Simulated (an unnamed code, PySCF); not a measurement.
Energy difference 4 R1 + R2 → 3 P1 + P2 + P3, each structure at its B3LYP-D3(BJ)/def2-TZVP stationary point, reached from a drawn start (curvature not checked).
P1, CH4 (SMILES C) (charge 0, multiplicity 1):
```xyz
5

C      0.0000     0.0000     0.0000
H      0.6289     0.6289     0.6289
H     -0.6289    -0.6289     0.6289
H      0.6289    -0.6289    -0.6289
H     -0.6289     0.6289    -0.6289
```
R1: H2 (SMILES [H][H]), charge 0, multiplicity 1.
P2, HCl (SMILES Cl) (charge 0, multiplicity 1, Z-matrix in Å and degrees):
```
Cl
H 1 1.2820
```
P3: SiH4 (SMILES [SiH4]), charge 0, multiplicity 1.
R2: C3H9ClSi (SMILES C[Si](C)(C)Cl), charge 0, multiplicity 1.

P less R. No zero-point or thermal terms.

Cores are frozen in the correlated methods. CBS(a, b) extrapolates the correlation energy as X⁻³ and adds the Hartree–Fock energy of set b.

Codes used: unnamed code (Gaussian orbitals); PySCF for the D3/D4 terms. No computed number here is a measurement.

The comparison value is 0.203 eV (MP2/CBS(cc-pV(T+d)Z, cc-pV(Q+d)Z) + ΔCCSD(T)/cc-pV(T+d)Z). It is a level with limits of its own, not the exact answer.

Question: Order these levels by how close they come to the comparison value for the reaction energy, closest first: PBE-D3(BJ)/def2-TZVPP, HF/cc-pV(T+d)Z, B97M-V/def2-TZVPP, wB97M-V/def2-TZVPP, BLYP/def2-TZVPP. Give each level's value less the comparison value.

Answer: wB97M-V/def2-TZVPP (0.007 eV), PBE-D3(BJ)/def2-TZVPP (0.020 eV), B97M-V/def2-TZVPP (-0.171 eV), BLYP/def2-TZVPP (-0.472 eV), HF/cc-pV(T+d)Z (-0.845 eV)

The unnamed code is a quantum-chemistry and plane-wave program.
